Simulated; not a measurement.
Cl$_{3}$OW, charge +1, triplet, at a GFN2-xTB geometry of the parent state (such geometries of metal compounds can be far from the true shape) (the multiplicity is a formal guess) (core potentials on W); SVWN5/def2-SVP.

The input:
Input:
```yaml
crystal:
  periodic: [false, false, false]
  atoms:
    - {symbol: W, position_ang: [0.28656828, -0.07038010, -0.03063510]}
    - {symbol: O, position_ang: [1.50254517, -0.78817977, -0.92455592]}
    - {symbol: Cl, position_ang: [0.34907231, 0.95494835, 1.85934368]}
    - {symbol: Cl, position_ang: [-0.89030423, 1.25989863, -1.41292706]}
    - {symbol: Cl, position_ang: [-1.41326304, -1.53757844, 0.12202132]}
basis:
  gaussian:
    orbitals: def2-SVP
hamiltonian:
  xc: {name: SVWN5}
total_charge: 1
magnetization: {spin_polarized: true, initial_magnetization: 2}
```

It wrote (shortened):

```
Functional definition: SVWN5
1035 factors; their error is unknown
mean field evaluation 1: about -41268.3307 eV, gradient 6.1e1 eV
mean field evaluation 2: about -41052.6195 eV, gradient 1.6e2 eV
mean field evaluation 4: about -41239.8396 eV, gradient 9.4e1 eV
mean field evaluation 8: about -41283.3776 eV, gradient 3.5e0 eV
mean field evaluation 16: about -41283.3976 eV, gradient 1.0e-1 eV
mean field evaluation 32: about -41283.3981 eV, gradient 1.5e-2 eV
mean field evaluation 64: about -41283.0638 eV, gradient 1.4e-1 eV
mean field evaluation 96: about -41283.3976 eV, gradient 7.1e-2 eV
mean field evaluation 128: about -41283.3589 eV, gradient 6.9e-1 eV
mean field evaluation 160: about -41283.2982 eV, gradient 1.6e0 eV
mean field -41283.39808016 eV, -1517.1368965536 hartree, gradient 1.8e-6 eV, S^2 2.001683; 14 other end points of the search recorded, 0 dependent functions left out
reference -41283.39813695 eV, -1517.1368986405 hartree; 37, 35 occupied and 63, 65 virtual orbitals, 1035 factors
Total energy: -41283.39813695 eV, -1517.1368986405 hartree
```
